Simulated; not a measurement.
# Reading a saddle point

A first-order saddle point of Si5H14O, singlet, PBE0-D4/def2-TZVP, with one imaginary mode of 1168i cm⁻¹:

Si1  (-2.422, -1.274, -0.336)
H2  (-2.386, -0.963, -2.032)
H3  (-1.323, -0.504, -1.744)
O4  (-0.827, -0.465, -0.770)
Si5  (0.523, 0.256, -0.001)
Si6  (0.347, 2.582, -0.214)
Si7  (0.540, -0.357, 2.258)
Si8  (2.455, -0.535, -1.062)
H9  (-3.668, -0.471, -0.215)
H10  (-1.938, -1.302, 1.101)
H11  (-2.647, -2.719, -0.599)
H12  (0.355, 2.981, -1.647)
H13  (-0.910, 3.063, 0.418)
H14  (1.512, 3.205, 0.470)
H15  (-0.594, 0.245, 3.003)
H16  (1.815, 0.182, 2.811)
H17  (0.539, -1.834, 2.411)
H18  (2.580, -2.007, -0.890)
H19  (2.418, -0.217, -2.515)
H20  (3.632, 0.134, -0.447)
(Å)

Program: an electronic-structure code. Basis: def2-TZVPP and def2-QZVPP. Cores are frozen in the correlated methods. Extrapolation: Hartree–Fock as exp(−7.88 √X), correlation as X^−2.97.

**Question.** Which contacts change along the imaginary mode, and what lies on either side? (Judge from chemistry; the calculation decides.)

**Answer.** By the calculation: The step is Si₄H₁₀O ([OH][Si]([SiH3])([SiH3])[SiH3]) + SiH₄ → Si₅H₁₂O ([SiH3][O][Si]([SiH3])([SiH3])[SiH3]) + H₂, with the molecules in contact on both sides. Shortening one way: Si1–O4, H2–H3; lengthening the same way: Si1–H2, H3–O4.
```json
{"pair": "Si1–O4", "one side (Å)": "3.12", "saddle (Å)": "1.84", "other side (Å)": "1.64"}
{"pair": "H2–H3", "one side (Å)": "3.09", "saddle (Å)": "1.19", "other side (Å)": "0.75"}
{"pair": "Si1–H2", "one side (Å)": "1.48", "saddle (Å)": "1.72", "other side (Å)": "4.27"}
{"pair": "H3–O4", "one side (Å)": "0.96", "saddle (Å)": "1.09", "other side (Å)": "2.72"}
```

**Question.** Which side is lower, and how far does the saddle lie above each? (To be estimated.)

**Answer.** By the calculation: The side with Si1–O4, H2–H3 short is lower by 18.52 kcal/mol; the saddle lies 56.38 kcal/mol above it and 37.86 kcal/mol above the other (CCSD(T) at an estimated basis limit (MP2 extrapolated from triple and quadruple zeta, plus CCSD(T) − MP2 in triple zeta); electronic energies).

The T1 diagnostic stays at or below 0.015.

Labels in which every atom is bracketed show which atoms are joined, not bond orders.

For scale, one of the runs: CCSD(T)/def2-TZVPP, 437 basis functions, launched by `dft run in.yaml --threads 4 --pin off --events-out ev --progress --plain --max-ram 63488MiB --backend cuda --devices 0, --max-vram 37GiB`. Time: 27 s of wall clock on 4 CPU threads of an AMD EPYC 7R13 and a share of one NVIDIA H100; the host was shared. Peak host memory: 1 GiB.
